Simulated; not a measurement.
Method: B3LYP-D3(BJ)/def2-TZVP run with an electronic-structure code. In this run the bonds changed from the drawn structure [OH][Ge][AlH2]. No frequencies were computed at this level; a stability line speaks of the orbitals, not of the geometry.

Input:
```yaml
crystal:
  periodic: [false, false, false]
  atoms:
    - { symbol: O, position_ang: [2.127186, -0.134289, 0.305475] }
    - { symbol: Ge, position_ang: [0.788446, 0.418439, -0.764466] }
    - { symbol: Al, position_ang: [-1.380028, -0.065956, 0.266475] }
    - { symbol: H, position_ang: [2.952784, 0.032386, -0.226487] }
    - { symbol: H, position_ang: [-2.13714, -1.459854, -0.020163] }
    - { symbol: H, position_ang: [-2.351249, 1.209274, 0.439167] }
basis:
  gaussian: { orbitals: def2-tzvp }
hamiltonian:
  xc: b3lyp
  dispersion: d3bj
relax:
  max_steps: 150
```

Output:

```
[...]
mean field evaluation 32: about -65213.5352 eV, gradient 2.8e-3 eV
mean field -65213.53522198 eV, -2396.5532160860 hartree, gradient 1.4e-5 eV, S^2 0.000000; 0 other end points of the search recorded, 0 dependent functions left out
reference -65213.53548570 eV, -2396.5532257774 hartree; 28, 28 occupied and 106, 106 virtual orbitals, 931 factors
relax step   3: F+E_penalty+E_count = -65213.72461659 eV  Δ(F+E_penalty+E_count) = -3.900e-2 eV  max|allowed force component| = 1.459e0 eV/Å  Δτ_max = 0.1950 Å  (34 SCF iters, accepted)
these checks for a lower state are left out or cut short: starts, cluster_reference, orbital_swaps, neighbouring_geometries, increment
931 factors; their error is unknown
mean field -65213.56448179 eV, -2396.5542913640 hartree, gradient 6.4e-6 eV, S^2 0.000000; 0 other end points of the search recorded, 0 dependent functions left out
reference -65213.56474312 eV, -2396.5543009678 hartree; 28, 28 occupied and 106, 106 virtual orbitals, 931 factors
relax step   4: F+E_penalty+E_count = -65213.75706111 eV  Δ(F+E_penalty+E_count) = -3.244e-2 eV  max|allowed force component| = 1.369e0 eV/Å  Δτ_max = 0.1161 Å  (33 SCF iters, accepted)
these checks for a lower state are left out or cut short: starts, cluster_reference, orbital_swaps, neighbouring_geometries, increment
931 factors; their error is unknown
mean field -65213.57260327 eV, -2396.5545898229 hartree, gradient 6.0e-6 eV, S^2 0.000000; 0 other end points of the search recorded, 0 dependent functions left out
reference -65213.57286407 eV, -2396.5545994072 hartree; 28, 28 occupied and 106, 106 virtual orbitals, 931 factors
relax step   5: F+E_penalty+E_count = -65213.76619255 eV  Δ(F+E_penalty+E_count) = -9.131e-3 eV  max|allowed force component| = 1.596e0 eV/Å  Δτ_max = 0.0895 Å  (33 SCF iters, accepted)
these checks for a lower state are left out or cut short: starts, cluster_reference, orbital_swaps, neighbouring_geometries, increment
931 factors; their error is unknown
mean field -65213.61450652 eV, -2396.5561297391 hartree, gradient 1.1e-5 eV, S^2 0.000000; 0 other end points of the search recorded, 0 dependent functions left out
reference -65213.61476646 eV, -2396.5561392916 hartree; 28, 28 occupied and 106, 106 virtual orbitals, 931 factors
relax step   6: F+E_penalty+E_count = -65213.81049114 eV  Δ(F+E_penalty+E_count) = -4.430e-2 eV  max|allowed force component| = 6.336e-1 eV/Å  Δτ_max = 0.1154 Å  (32 SCF iters, accepted)
these checks for a lower state are left out or cut short: starts, cluster_reference, orbital_swaps, neighbouring_geometries, increment
931 factors; their error is unknown
mean field -65213.61631122 eV, -2396.5561960606 hartree, gradient 1.1e-5 eV, S^2 0.000000; 0 other end points of the search recorded, 0 dependent functions left out
reference -65213.61657120 eV, -2396.5562056147 hartree; 28, 28 occupied and 106, 106 virtual orbitals, 931 factors
relax step   7: F+E_penalty+E_count = -65213.81234119 eV  Δ(F+E_penalty+E_count) = -1.850e-3 eV  max|allowed force component| = 5.769e-1 eV/Å  Δτ_max = 0.0076 Å  (33 SCF iters, accepted)
these checks for a lower state are left out or cut short: starts, cluster_reference, orbital_swaps, neighbouring_geometries, increment
931 factors; their error is unknown
mean field evaluation 64: about -65213.3908 eV, gradient 5.9e-3 eV
mean field -65213.61870694 eV, -2396.5562841016 hartree, gradient 1.1e-5 eV, S^2 0.000000; 0 other end points of the search recorded, 0 dependent functions left out
reference -65213.61896675 eV, -2396.5562936496 hartree; 28, 28 occupied and 106, 106 virtual orbitals, 931 factors
relax step   8: F+E_penalty+E_count = -65213.81520591 eV  Δ(F+E_penalty+E_count) = -2.865e-3 eV  max|allowed force component| = 4.825e-1 eV/Å  Δτ_max = 0.0228 Å  (32 SCF iters, accepted)
these checks for a lower state are left out or cut short: starts, cluster_reference, orbital_swaps, neighbouring_geometries, increment
931 factors; their error is unknown
mean field -65213.62496309 eV, -2396.5565140111 hartree, gradient 1.2e-5 eV, S^2 0.000000; 0 other end points of the search recorded, 0 dependent functions left out
reference -65213.62522333 eV, -2396.5565235745 hartree; 28, 28 occupied and 106, 106 virtual orbitals, 931 factors
relax step   9: F+E_penalty+E_count = -65213.82191307 eV  Δ(F+E_penalty+E_count) = -6.707e-3 eV  max|allowed force component| = 1.323e-1 eV/Å  Δτ_max = 0.1924 Å  (38 SCF iters, accepted)
these checks for a lower state are left out or cut short: starts, cluster_reference, orbital_swaps, neighbouring_geometries, increment
931 factors; their error is unknown
mean field -65213.62591053 eV, -2396.5565488286 hartree, gradient 4.2e-5 eV, S^2 0.000000; 0 other end points of the search recorded, 0 dependent functions left out
reference -65213.62616777 eV, -2396.5565582821 hartree; 28, 28 occupied and 106, 106 virtual orbitals, 931 factors
relax step  10: F+E_penalty+E_count = -65213.82595889 eV  Δ(F+E_penalty+E_count) = -4.046e-3 eV  max|allowed force component| = 3.001e-1 eV/Å  Δτ_max = 0.1990 Å  (33 SCF iters, accepted)
these checks for a lower state are left out or cut short: starts, cluster_reference, orbital_swaps, neighbouring_geometries, increment
931 factors; their error is unknown
mean field -65213.61618867 eV, -2396.5561915569 hartree, gradient 1.1e-5 eV, S^2 0.000000; 0 other end points of the search recorded, 0 dependent functions left out
reference -65213.61644538 eV, -2396.5562009910 hartree; 28, 28 occupied and 106, 106 virtual orbitals, 931 factors
relax step  11: F+E_penalty+E_count = -65213.81839464 eV  Δ(F+E_penalty+E_count) = +7.564e-3 eV  max|allowed force component| = 4.018e-1 eV/Å  Δτ_max = 0.1652 Å  (38 SCF iters, rejected (line search))
these checks for a lower state are left out or cut short: starts, cluster_reference, orbital_swaps, neighbouring_geometries, increment
931 factors; their error is unknown
mean field evaluation 96: about -65213.6318 eV, gradient 1.9e-4 eV
mean field -65213.63179264 eV, -2396.5567649921 hartree, gradient 1.7e-5 eV, S^2 0.000000; 0 other end points of the search recorded, 0 dependent functions left out
reference -65213.63204905 eV, -2396.5567744150 hartree; 28, 28 occupied and 106, 106 virtual orbitals, 931 factors
relax step  12: F+E_penalty+E_count = -65213.83374222 eV  Δ(F+E_penalty+E_count) = -7.783e-3 eV  max|allowed force component| = 1.856e-1 eV/Å  Δτ_max = 0.0799 Å  (32 SCF iters, accepted)
these checks for a lower state are left out or cut short: starts, cluster_reference, orbital_swaps, neighbouring_geometries, increment
931 factors; their error is unknown
mean field -65213.63752250 eV, -2396.5569755608 hartree, gradient 2.1e-5 eV, S^2 0.000000; 0 other end points of the search recorded, 0 dependent functions left out
reference -65213.63777766 eV, -2396.5569849376 hartree; 28, 28 occupied and 106, 106 virtual orbitals, 931 factors
relax step  13: F+E_penalty+E_count = -65213.84241493 eV  Δ(F+E_penalty+E_count) = -8.673e-3 eV  max|allowed force component| = 2.294e-1 eV/Å  Δτ_max = 0.0975 Å  (32 SCF iters, accepted)
these checks for a lower state are left out or cut short: starts, cluster_reference, orbital_swaps, neighbouring_geometries, increment
931 factors; their error is unknown
mean field -65213.67159383 eV, -2396.5582276590 hartree, gradient 1.0e-5 eV, S^2 0.000000; 0 other end points of the search recorded, 0 dependent functions left out
reference -65213.67185051 eV, -2396.5582370918 hartree; 28, 28 occupied and 106, 106 virtual orbitals, 931 factors
relax step  14: F+E_penalty+E_count = -65213.87942575 eV  Δ(F+E_penalty+E_count) = -3.701e-2 eV  max|allowed force component| = 6.385e-1 eV/Å  Δτ_max = 0.1463 Å  (32 SCF iters, accepted)
these checks for a lower state are left out or cut short: starts, cluster_reference, orbital_swaps, neighbouring_geometries, increment
931 factors; their error is unknown
mean field -65213.76522014 eV, -2396.5616683623 hartree, gradient 1.4e-5 eV, S^2 0.000000; 0 other end points of the search recorded, 0 dependent functions left out
reference -65213.76547673 eV, -2396.5616777921 hartree; 28, 28 occupied and 106, 106 virtual orbitals, 931 factors
relax step  15: F+E_penalty+E_count = -65213.97781927 eV  Δ(F+E_penalty+E_count) = -9.839e-2 eV  max|allowed force component| = 1.087e0 eV/Å  Δτ_max = 0.1909 Å  (32 SCF iters, accepted)
these checks for a lower state are left out or cut short: starts, cluster_reference, orbital_swaps, neighbouring_geometries, increment
931 factors; their error is unknown
mean field evaluation 128: about -65213.8785 eV, gradient 2.5e-5 eV
mean field -65213.87847404 eV, -2396.5658303665 hartree, gradient 2.5e-5 eV, S^2 0.000000; 0 other end points of the search recorded, 0 dependent functions left out
reference -65213.87872750 eV, -2396.5658396809 hartree; 28, 28 occupied and 106, 106 virtual orbitals, 931 factors
relax step  16: F+E_penalty+E_count = -65214.09568442 eV  Δ(F+E_penalty+E_count) = -1.179e-1 eV  max|allowed force component| = 1.483e0 eV/Å  Δτ_max = 0.1937 Å  (37 SCF iters, accepted)
these checks for a lower state are left out or cut short: starts, cluster_reference, orbital_swaps, neighbouring_geometries, increment
931 factors; their error is unknown
mean field -65213.93135233 eV, -2396.5677736077 hartree, gradient 1.9e-5 eV, S^2 0.000000; 0 other end points of the search recorded, 0 dependent functions left out
reference -65213.93160526 eV, -2396.5677829029 hartree; 28, 28 occupied and 106, 106 virtual orbitals, 931 factors
relax step  17: F+E_penalty+E_count = -65214.14878718 eV  Δ(F+E_penalty+E_count) = -5.310e-2 eV  max|allowed force component| = 1.492e0 eV/Å  Δτ_max = 0.1262 Å  (32 SCF iters, accepted)
these checks for a lower state are left out or cut short: starts, cluster_reference, orbital_swaps, neighbouring_geometries, increment
931 factors; their error is unknown
mean field -65213.92128474 eV, -2396.5674036306 hartree, gradient 2.3e-5 eV, S^2 0.000000; 0 other end points of the search recorded, 0 dependent functions left out
reference -65213.92153622 eV, -2396.5674128725 hartree; 28, 28 occupied and 106, 106 virtual orbitals, 931 factors
relax step  18: F+E_penalty+E_count = -65214.13914646 eV  Δ(F+E_penalty+E_count) = +9.641e-3 eV  max|allowed force component| = 7.572e-1 eV/Å  Δτ_max = 0.0733 Å  (33 SCF iters, rejected (line search))
these checks for a lower state are left out or cut short: starts, cluster_reference, orbital_swaps, neighbouring_geometries, increment
931 factors; their error is unknown
mean field -65213.96703968 eV, -2396.5690850937 hartree, gradient 8.5e-6 eV, S^2 0.000000; 0 other end points of the search recorded, 0 dependent functions left out
reference -65213.96729232 eV, -2396.5690943781 hartree; 28, 28 occupied and 106, 106 virtual orbitals, 931 factors
relax step  19: F+E_penalty+E_count = -65214.18392463 eV  Δ(F+E_penalty+E_count) = -3.514e-2 eV  max|allowed force component| = 1.449e-1 eV/Å  Δτ_max = 0.0361 Å  (33 SCF iters, accepted)
these checks for a lower state are left out or cut short: starts, cluster_reference, orbital_swaps, neighbouring_geometries, increment
931 factors; their error is unknown
mean field -65213.97231180 eV, -2396.5692788404 hartree, gradient 7.0e-6 eV, S^2 0.000000; 0 other end points of the search recorded, 0 dependent functions left out
reference -65213.97256429 eV, -2396.5692881195 hartree; 28, 28 occupied and 106, 106 virtual orbitals, 931 factors
relax step  20: F+E_penalty+E_count = -65214.18936910 eV  Δ(F+E_penalty+E_count) = -5.444e-3 eV  max|allowed force component| = 1.789e-1 eV/Å  Δτ_max = 0.0697 Å  (32 SCF iters, accepted)
these checks for a lower state are left out or cut short: starts, cluster_reference, orbital_swaps, neighbouring_geometries, increment
931 factors; their error is unknown
mean field evaluation 160: about -65213.9737 eV, gradient 2.7e-5 eV
mean field -65213.97369394 eV, -2396.5693296334 hartree, gradient 7.8e-6 eV, S^2 0.000000; 0 other end points of the search recorded, 0 dependent functions left out
reference -65213.97394650 eV, -2396.5693389149 hartree; 28, 28 occupied and 106, 106 virtual orbitals, 931 factors
relax step  21: F+E_penalty+E_count = -65214.19057517 eV  Δ(F+E_penalty+E_count) = -1.206e-3 eV  max|allowed force component| = 1.631e-2 eV/Å  Δτ_max = 0.0156 Å  (34 SCF iters, accepted)
these checks for a lower state are left out or cut short: starts, cluster_reference, orbital_swaps, neighbouring_geometries, increment
931 factors; their error is unknown
mean field -65213.97368244 eV, -2396.5693292107 hartree, gradient 1.5e-5 eV, S^2 0.000000; 0 other end points of the search recorded, 0 dependent functions left out
reference -65213.97393496 eV, -2396.5693384908 hartree; 28, 28 occupied and 106, 106 virtual orbitals, 931 factors
relax step  22: F+E_penalty+E_count = -65214.19059860 eV  Δ(F+E_penalty+E_count) = -2.343e-5 eV  max|allowed force component| = 3.642e-3 eV/Å  Δτ_max = 0.0018 Å  (25 SCF iters, accepted)
931 factors; their error is unknown
mean field -65213.97368244 eV, -2396.5693292107 hartree, gradient 1.7e-5 eV, S^2 0.000000; 1 other end points of the search recorded, 0 dependent functions left out
reference -65213.97393496 eV, -2396.5693384908 hartree; 28, 28 occupied and 106, 106 virtual orbitals, 931 factors
Total energy: -65214.19085112 eV, -2396.5773100125 hartree
Atom 0 at     1.035232     0.011752     0.097518 Å, force    -0.003642    -0.000915    -0.000924 eV/Å
Atom 1 at     0.854504     0.467789    -1.783520 Å, force     0.001211     0.001157    -0.002017 eV/Å
Atom 2 at    -0.863106    -0.030185     0.007558 Å, force    -0.000678    -0.000526    -0.000063 eV/Å
Atom 3 at     1.821850    -0.098220     0.640822 Å, force     0.003084     0.000061     0.001960 eV/Å
Atom 4 at    -1.378756    -1.518266     0.187043 Å, force     0.000020    -0.000705     0.000571 eV/Å
Atom 5 at    -1.469725     1.167130     0.850579 Å, force     0.000005     0.000928     0.000472 eV/Å
Dipole moment:     0.546751     0.043665    -0.105090 e Å
```

Cost: around 90 core-seconds (rough).
